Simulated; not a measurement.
A set of 12 reactions (hydrolysis), with CCSD(T)/CBS values in kJ/mol:

```
                                                              reaction      ΔE
      `[O]=[W](=[O])([F])[Cl]` + H₂O → `[O]=[W](=[O])([OH])[Cl]` + H–F    14.7
                                  `CB(N)[TeH]` + H₂O → `CB(N)O` + H₂Te   -56.8
                    `[SiH3]C(Cl)[TeH]` + H₂O → `OC([SiH3])[TeH]` + HCl    33.6
                                  `C=C(O)SC` + H₂O → `C=C(O)O` + CH₃SH    16.5
                                             `BCS` + H₂O → `BCO` + H₂S    45.1
                                        `BOCCO` + H₂O → `BOCO` + CH₃OH    36.7
                               `OCC[SiH2]S` + H₂O → `OCC[SiH2]O` + H₂S   -34.5
    `[CH3][Ge]([OH])([F])[Cl]` + H₂O → `[OH][Ge]([OH])([F])[Cl]` + CH₄   -27.2
`[CH3][Zr]([NH2])([OH])[F]` + H₂O → `[CH3][Zr]([NH2])([OH])[OH]` + H–F    48.9
                 `F[Si](F)(F)[AlH2]` + H₂O → `O[Si](F)(F)F` + `[AlH3]`  -117.3
                                 `NC1(F)BN1` + H₂O → `OC1(F)BN1` + NH₃    12.2
                             `O[SiH](F)CS` + H₂O → `OC[SiH](O)F` + H₂S    59.5
```

Program: an electronic-structure code. Geometries: PBE0-D4/def2-TZVP. ΔE: electronic, gas phase. CCSD(T)/CBS adds triple-zeta CCSD(T) − MP2 to the extrapolated MP2 energy (def2 sets, frozen cores). This one scheme is used for every species. DFT in def2-TZVPP. B3LYP here is the variant with VWN-RPA as its local correlation; programs differ in this. def2 core potentials past Kr. For Ge, Te, W, Zr outer-core shells are correlated without core-valence functions, which leaves a few kJ/mol of doubt a bond. Scalar relativity is left out up to krypton. One conformer a species, not always the lowest. Close contacts that the SMILES don't draw, and that count in the energies: O···B 1.68 Å in `BCO`.

Give the mean, mean absolute and largest difference (level minus CCSD(T)/CBS, kJ/mol) for: PBE-D4, r2SCAN-D4, ωB97X-V, ωB97M-V, B2PLYP, PBE, r2SCAN, PBE0, B3LYP, HF/def2-TZVPP, CCSD(T)/def2-TZVPP, HF/def2-QZVPP, MP2/def2-QZVPP, MP2/CBS(def2). (An estimate is asked.)

Computed: 
| level | mean | mean absolute | largest |
| --- | --- | --- | --- |
| PBE-D4 | -0.6 | 8.5 | 24.5 |
| r2SCAN-D4 | -5.8 | 8.7 | -13.3 |
| ωB97X-V | -6.0 | 8.6 | -16.4 |
| ωB97M-V | -5.8 | 7.7 | -15.0 |
| B2PLYP | -6.8 | 8.6 | -15.2 |
| PBE | -2.8 | 10.7 | 23.5 |
| r2SCAN | -6.3 | 9.5 | -14.9 |
| PBE0 | -3.8 | 8.2 | -16.7 |
| B3LYP | -8.7 | 11.8 | -22.2 |
| HF/def2-TZVPP | -14.5 | 18.7 | -36.4 |
| CCSD(T)/def2-TZVPP | -5.3 | 5.3 | -9.4 |
| HF/def2-QZVPP | -14.0 | 18.9 | -35.8 |
| MP2/def2-QZVPP | 1.5 | 3.9 | -8.4 |
| MP2/CBS(def2) | 3.6 | 5.3 | 10.0 |

The largest T1 diagnostic in the set is 0.022, for `[O]=[W](=[O])([OH])[Cl]` (customary mark 0.02).

CCSD(T)/CBS is a level of theory with its own doubt, and the functionals carry their triple-zeta basis error, so these figures describe this set and don't rank the functionals.

Wall-clock times of runs on species here (2 to 13 atoms): PBE-D4/def2-TZVPP single point (34 runs), 0.2 to 6.5 s each on 2 to 4 threads, plus one NVIDIA H100 GPU for one of the runs; B97M-V/def2-TZVPP single point (25 runs), 0.45 to 32 s each on 2 to 4 threads, plus one NVIDIA H100 GPU for one of the runs; MP2/def2-QZVPP single point (23 runs), 4.9 to 37 s each on 2 to 4 threads, plus one NVIDIA H100 GPU for 3 of the runs; PBE0-D4/def2-TZVP vibrational analysis (25 runs), 0.8 s to 2.7 min each on 2 to 4 threads, plus one NVIDIA H100 GPU for 2 of the runs. They ran on various AMD EPYC, Arm Neoverse and Intel Xeon processors (where recorded). Some hosts and some GPUs were shared with other jobs. The program was a development build.
